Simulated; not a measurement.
Z-matrix (Å, degrees):
```
C
C 1 1.521
H 1 1.094 2 111.1
H 1 1.093 2 111.4 3 120.1
H 1 1.094 2 111.1 3 -119.7
C 2 1.517 1 112.6 3 59.9
H 2 1.095 1 109.7 3 -62.1
H 2 1.095 1 109.7 3 -178.1
As 6 1.975 2 116.3 1 -179.9
H 6 1.095 2 110.9 1 59.0
H 6 1.095 2 110.9 1 -58.8
H 9 1.525 6 95.4 2 46.4
H 9 1.525 6 95.4 2 -45.9
```

Total charge 0; spin multiplicity 1.

Task: List the ωB97M-V/def2-TZVPP orbital energies in eV. (An estimate is asked.)

Result: Computed: Occupied: -11604.46, -1472.55, -1313.82, -1313.82, -1313.78, -281.61, -281.42, -281.11, -194.96, -141.07, -141.06, -140.92, -47.46, -47.45, -47.34, -47.34, -47.28, -24.90, -22.26, -19.69, -18.79, -15.74, -14.44, -13.60, -13.47, -12.15, -11.92, -11.67, -11.15, -9.25. Lowest empty: 2.12, 2.85, 3.01, 3.46, 3.89, 4.07, 4.51, 5.04.

Wall times of runs on this molecule (13 atoms): B97M-V/def2-TZVPP single point, 2.8 s; wB97M-V/def2-TZVPP single point, 4.1 s. They ran on 4 threads of AMD EPYC 9R45. The hosts were shared, so the times are rough. The program was a development build.
